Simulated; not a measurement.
Values are calculated unless marked as measured or tabulated.
C2+, 4 electrons, occupied as 2s2 1s(up 1, down 1). Code: a radial shooting solver on a logarithmic mesh with Libxc functionals. Model: scalar-relativistic Kohn-Sham, BLYP, spin-polarised, spherical densities, finite nucleus; Fermi nuclear charge, rms radius 2.4702 fm.

Unscreened Slater integrals over Kohn-Sham orbitals (eV). They are taken over the spin-up orbitals.

| integral | value |
|---|---|
| F0(2s,2s) | 18.081 |
| F0(2s,1s) | 25.405 |
| G0(2s,1s) | 2.0643 |
| F0(1s,1s) | 95.051 |

Time and hardware: the run behind this needed 2.7 s of wall time on one thread (processor not recorded).
